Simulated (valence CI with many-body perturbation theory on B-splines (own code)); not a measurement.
## Hyperfine factors and g values of Rf²¹⁺

Computed by valence CI with perturbative core correlation (CI+MBPT): five valence electrons over a frozen Dirac-Fock core [Xe] 4f14 5d10, a basis of 7 s, 7 p, 7 d, 7 f, 4 g, 2 h functions for each j, with the one-electron correlation potential Σ1 (screened to all orders), the two-electron term Σ2, the three-electron term Σ3, Breit, model QED; selected single and double excitations, second order for the rest, scaled by the run's own slope (own B-spline code, finite nucleus).

No measured levels were compared; by estimate terms of the open shell hold to a few per cent of their energy, and close levels can change places. Core correlation moves these levels by up to 18000 cm⁻¹, and in measured spectra 5 to 20 % of such shifts remained as error; rates that hang on mixing are uncertain with them. Among the levels kept, up to 510 cm⁻¹ of a level comes from second order outside the variational space, and about a tenth of that is noise between levels of different J, which matters for small intervals. The start configuration was taken from a lighter ion of the sequence.

A/g_I is the dipole constant over the nuclear g factor μ/I (μ in nuclear magnetons, uniformly magnetised nucleus), B/Q the quadrupole constant per barn. Both hold the static response of the core; the bare values leave it out. Large factors of s and p1/2 electrons are usually good to 5 to 10 %; those of open d and f shells near neutrality can be off by tens of per cent, and small factors of p3/2, d and f electrons come from cancelling terms and can be off by a factor of two or in sign, in half-filled shells by more. B is blank for J = 1/2, where it vanishes, and for nearly pure S terms. Energies count from the lowest level.

Levels are named by their leading jj configuration (3d3/2^4 stands for four electrons in 3d with j = 3/2), which in mixed levels can hold well under half, so a name can repeat and another be missing. Letters in brackets count levels of one name in rising energy.

```
                          Level  E (cm⁻¹)      g  A/g_I (MHz)  A/g_I bare  B/Q (MHz/b)  B/Q bare
           (5f5/2^3 6s^2) J=9/2       0.0  0.794         2710        2730          785       662
           (5f5/2^3 6s^2) J=3/2     20168  0.770         2240        2200         -404      -364
(5f5/2^2 5f7/2 6s^2) J=11/2 [a]     30316  0.976         2200        2530         1680      1180
           (5f5/2^3 6s^2) J=5/2     33476  0.777         2820        2700          772       604
 (5f5/2^2 5f7/2 6s^2) J=9/2 [a]     43005  1.008         2210        2740        -1620     -1270
    (5f5/2^2 5f7/2 6s^2) J=13/2     47597  1.041         2070        2640         4150      2910
 (5f5/2^2 5f7/2 6s^2) J=3/2 [a]     49042  1.354         1140        2270        -1310     -1100
 (5f5/2^2 5f7/2 6s^2) J=5/2 [a]     49208  0.971         2170        2380        -3190     -2430
 (5f5/2^2 5f7/2 6s^2) J=7/2 [a]     51343  1.009         2220        2710        -3530     -2670
 (5f5/2^2 5f7/2 6s^2) J=7/2 [b]     58945  1.066         1950        2330         1950      1340
    (5f5/2^2 5f7/2 6s^2) J=15/2     58995  1.069         1970        2680         7240      5080
 (5f5/2^2 5f7/2 6s^2) J=3/2 [b]     66803  1.059         2090        2790          846       747
     (5f5/2^2 5f7/2 6s^2) J=1/2     66883  0.279         4390        4800                       
(5f5/2^2 5f7/2 6s^2) J=11/2 [b]     67104  1.065         1930        2480         2720      1770
 (5f5/2^2 5f7/2 6s^2) J=5/2 [b]     67113  1.136         1970        2810         3000      2280
 (5f5/2^2 5f7/2 6s^2) J=9/2 [b]     71205  1.135         1800        2470         2460      1620
(5f5/2 5f7/2^2 6s^2) J=13/2 [a]     72834  1.012         2160        2380         4600      3410
 (5f5/2 5f7/2^2 6s^2) J=9/2 [a]     82362  1.073         2020        2600        -2050     -1490
    (5f5/2 5f7/2^2 6s^2) J=15/2     84519  1.068         1960        2400         6970      4990
 (5f5/2 5f7/2^2 6s^2) J=7/2 [a]     84548  1.054         1950        2210        -3120     -2300
(5f5/2 5f7/2^2 6s^2) J=11/2 [a]     86874  1.071         1900        2230         1410       923
 (5f5/2 5f7/2^2 6s^2) J=3/2 [a]     87804  1.247         1500        1870         -517      -303
 (5f5/2 5f7/2^2 6s^2) J=5/2 [a]     94479  1.182         1910        2510        -3590     -2680
 (5f5/2 5f7/2^2 6s^2) J=9/2 [b]     97255  1.048         2060        2250         2810      2070
 (5f5/2 5f7/2^2 6s^2) J=7/2 [b]     97928  1.345         1220        2410         6010      4250
     (5f5/2 5f7/2^2 6s^2) J=1/2     99244  0.380         6450        6040                       
(5f5/2 5f7/2^2 6s^2) J=11/2 [b]     99590  1.118         1880        2550          859       550
(5f5/2 5f7/2^2 6s^2) J=13/2 [b]    103430  1.059         2110        2600         4350      3270
 (5f5/2 5f7/2^2 6s^2) J=3/2 [b]    105460  1.014         1740        2170         3080      2200
    (5f5/2 5f7/2^2 6s^2) J=17/2    106810  1.057         1990        2430        11800      8600
 (5f5/2 5f7/2^2 6s^2) J=5/2 [b]    110640  1.005         2530        3130         -223      -116
          (5f7/2^3 6s^2) J=15/2    118010  1.065         1940        2130         6480      4770
           (5f7/2^3 6s^2) J=9/2    118710  1.127         2000        2510        -1010      -701
 (5f5/2 5f7/2^2 6s^2) J=7/2 [c]    124730  1.023         1960        1700         8760      6470
 (5f5/2 5f7/2^2 6s^2) J=7/2 [d]    128700  1.090         1420        2210         2040      1470
             (5f5/2^4 6s) J=7/2    130600  0.537       -96400      -92200        -2560     -1860
 (5f5/2 5f7/2^2 6s^2) J=9/2 [c]    131500  1.074         1970        2460         1220      1050
           (5f7/2^3 6s^2) J=3/2    132860  1.079         1830        2040        -3800     -2740
          (5f7/2^3 6s^2) J=11/2    133140  1.104         1790        2150         1310       995
           (5f7/2^3 6s^2) J=5/2    140580  1.121         1830        2560         5590      3990
```

Run time: the calculation behind this took 23 min of wall time on one thread of Intel Xeon at 2.3 GHz. The host was shared with other jobs.
